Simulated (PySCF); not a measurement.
An unknown gives this computed stick spectrum. Method: TDDFT CAM-B3LYP/def2-SVPD, vertical, gas phase, core orbitals frozen in the response in PySCF. Geometries: GFN2-xTB, one conformer each.

| state | E (eV) | f | main configurations (H = HOMO, L = LUMO) |
| --- | --- | --- | --- |
| S1 | 5.17 | 0.030 | H→L (40%), H→L+3 (24%), H→L+1 (22%) |
| S2 | 5.58 | 0.017 | H-1→L (36%), H-1→L+1 (26%), H-1→L+3 (20%) |
| S3 | 5.86 | 0.048 | H-1→L+2 (34%), H→L+2 (28%) |
| S4 | 6.00 | 0.122 | H→L+2 (25%), H-1→L+2 (15%), H-1→L+7 (11%) |
| S5 | 6.07 | 0.014 | H→L (35%), H→L+1 (20%), H→L+3 (11%) |
| S6 | 6.28 | 0.016 | H→L+3 (30%), H→L+1 (14%), H→L+7 (12%) |
| S7 | 6.55 | 0.066 | H-1→L (36%), H-1→L+1 (13%), H-1→L+4 (13%) |
| S8 | 6.69 | 0.010 | H→L+5 (46%), H→L+4 (17%), H→L+3 (11%) |

Triplets computed (Tamm–Dancoff): 4.65, 4.99, 5.06 eV.

Problem. Which candidate is it?
A. `CC[P@@]1(=S)C[C@H]1[SiH3]`
B. `C=CCPC=C`
C. `CC(C)(C)C#P`
D. `C#CP(=C)(C)C`

Solution. A. Its S1 lies at 5.17 eV; the nearest of the others has S1 at 5.80 eV. S1 is HOMO→LUMO (40%), HOMO→LUMO+3 (24%), HOMO→LUMO+1 (22%). Löwdin shares by element: HOMO sulfur 64%, carbon 16% or more, phosphorus 15%; LUMO silicon 24%, carbon 13% or more, sulfur 11% (atoms not listed hold the other 52%). At the same level the other candidates give, for their lowest levels:
- `CC(C)(C)C#P`: 4.30 eV (f 0.000); 4.65 eV (f 0.002 summed over 2 states); 7.10 eV (f 0.127 summed over 2 states); 7.28 eV (f 0.059 summed over 2 states); 7.40 eV (f 0.970); T1 3.33 eV; HOMO -8.62, LUMO 0.27 eV
- `C=CCPC=C`: 5.80 eV (f 0.226); 6.20 eV (f 0.056); 6.51 eV (f 0.003); 6.62 eV (f 0.029); 6.94 eV (f 0.088); T1 4.09 eV; HOMO -7.93, LUMO 0.84 eV
- `C#CP(=C)(C)C`: 4.42 eV (f 0.025); 4.92 eV (f 0.048); 5.13 eV (f 0.037); 6.09 eV (f 0.019); 6.18 eV (f 0.011); T1 3.96 eV; HOMO -6.61, LUMO 0.91 eV

Shape of the structure used: `[CH3:1][CH2:2][P@@:3]1(=[S:4])[CH2:5][C@H:6]1[SiH3:7]`: C1–C2–P3–S4 65°.

Timing: 4 timed runs behind this (TDDFT CAM-B3LYP/def2-SVPD; inputs of 15 to 18 atoms) took 36 s to 3 min of wall time each, on one thread of Arm Neoverse V1 (where recorded). Some hosts were shared, so the times are rough.
